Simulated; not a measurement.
A set of 12 reactions (group exchange), with CCSD(T)/CBS values in kJ/mol:

```
                                                              reaction      ΔE
   `[NH2][Mo](=[O])([F])=[S]` + CH₄ → `[CH3][Mo](=[O])([F])=[S]` + NH₃    80.4
           `O[SiH2][Se][SiH3]` + GeH₄ → `[SiH3][Se][GeH3]` + `O[SiH3]`    15.9
                                 `BCC(C)N` + `BNC` → `BNB` + `CCC(C)N`  -132.8
                         `CCB(N)O` + `FC1C=C1` → `NB(O)C1C=C1` + `CCF`    18.0
         `[CH3][Al]1[CH]=[CH]1` + GeH₄ → `[GeH3][Al]1[CH]=[CH]1` + CH₄   -42.2
                   `[NH2][GaH][CH]=O` + CH₄ → `[CH3][GaH][CH]=O` + NH₃    69.5
           `[SiH3][GeH2][Cl]` + `COC=O` → `O=COC[SiH3]` + `[Cl][GeH3]`    39.4
      `[CH3][GaH][Se]C` + `[SiH3]Cl` → `C[Se][SiH2]Cl` + `[CH3][GaH2]`    52.8
                   `C=CC(C)=S` + `C#CCOC=O` → `C#CCOC(=O)C=C` + `CC=S`    -2.3
`C[Si](F)(F)[SnH3]` + `CC(Cl)Cl` → `C[Si](F)(F)Cl` + `C[CH](Cl)[SnH3]`  -133.9
           `C[O][GeH]([OH])[F]` + `BN` → `N[BH][GeH]([OH])[F]` + CH₃OH    43.4
          `[NH2][GaH][CH]=O` + `N=CCO` → `N=C[CH2][GaH][NH2]` + `O=CO`  -129.5
```

Isolated molecules relaxed with PBE0-D4/def2-TZVP; ΔE leaves out vibrations. CCSD(T)/CBS adds triple-zeta CCSD(T) − MP2 to the extrapolated MP2 energy (def2 sets, frozen cores). This one scheme is used for every species. DFT in def2-TZVPP. B3LYP here is the variant with VWN-RPA as its local correlation; programs differ in this. Elements past krypton have def2 core potentials. For Ga, Ge, Mo, Se, Sn outer-core shells are correlated without core-valence functions, which leaves a few kJ/mol of doubt a bond. Scalar relativity is left out up to krypton. Each species was taken in one conformer, which may not be the lowest.

**Question.** Give the mean, mean absolute and largest difference (level minus CCSD(T)/CBS, kJ/mol) for: B3LYP-D4, ωB97X-V, ωB97M-V, PBE, r2SCAN, B3LYP, HF/def2-TZVPP, MP2/def2-TZVPP, SCS-MP2/def2-TZVPP, CCSD(T)/def2-TZVPP, SCS-MP2/def2-QZVPP, HF/CBS(def2), MP2/CBS(def2), CCSD/CBS(def2). (Estimate.)

**Answer.** The program gave:
| level | mean | mean absolute | largest |
| --- | --- | --- | --- |
| B3LYP-D4 | 2.7 | 3.1 | 11.5 |
| ωB97X-V | 2.0 | 3.6 | 6.9 |
| ωB97M-V | 1.0 | 3.2 | 7.2 |
| PBE | 2.9 | 7.2 | 22.5 |
| r2SCAN | 2.4 | 4.0 | 12.6 |
| B3LYP | 2.9 | 4.0 | 12.6 |
| HF/def2-TZVPP | 0.5 | 6.3 | 25.1 |
| MP2/def2-TZVPP | -0.1 | 4.8 | -10.6 |
| SCS-MP2/def2-TZVPP | 0.5 | 4.3 | 12.6 |
| CCSD(T)/def2-TZVPP | 0.3 | 1.5 | 5.8 |
| SCS-MP2/def2-QZVPP | 0.4 | 3.7 | 10.4 |
| HF/CBS(def2) | 0.6 | 6.6 | 27.0 |
| MP2/CBS(def2) | -0.4 | 3.8 | -10.8 |
| CCSD/CBS(def2) | -0.4 | 1.2 | -3.7 |

The largest T1 diagnostic in the set is 0.025, for `[CH3][Mo](=[O])([F])=[S]` (customary mark 0.02).

CCSD(T)/CBS is a level of theory with its own doubt, and the functionals carry their triple-zeta basis error, so these figures describe this set and don't rank the functionals.

Wall-clock times of runs on species here (4 to 16 atoms): PBE0-D4/def2-TZVPP single point (43 runs), 0.25 to 6.5 s each on 2 to 4 threads, plus one NVIDIA H100 GPU for one of the runs; B97M-V/def2-TZVPP single point (32 runs), 1 to 20 s each on 2 to 4 threads; wB97M-V/def2-TZVPP single point (43 runs), 0.9 to 27 s each on 2 to 4 threads, plus one NVIDIA H100 GPU for one of the runs; MP2/def2-QZVPP single point (36 runs), 3.3 to 43 s each on 2 to 4 threads, plus one NVIDIA H100 GPU for 4 of the runs; CCSD(T)/def2-QZVPP single point (7 runs), 4.8 s to 8 min each on 2 threads; PBE0-D4/def2-TZVP vibrational analysis (32 runs), 1.7 s to 4 min each on 2 to 4 threads. They ran on various AMD EPYC, Arm Neoverse and Intel Xeon processors (where recorded). Some hosts and some GPUs were shared, and the program was a development build.
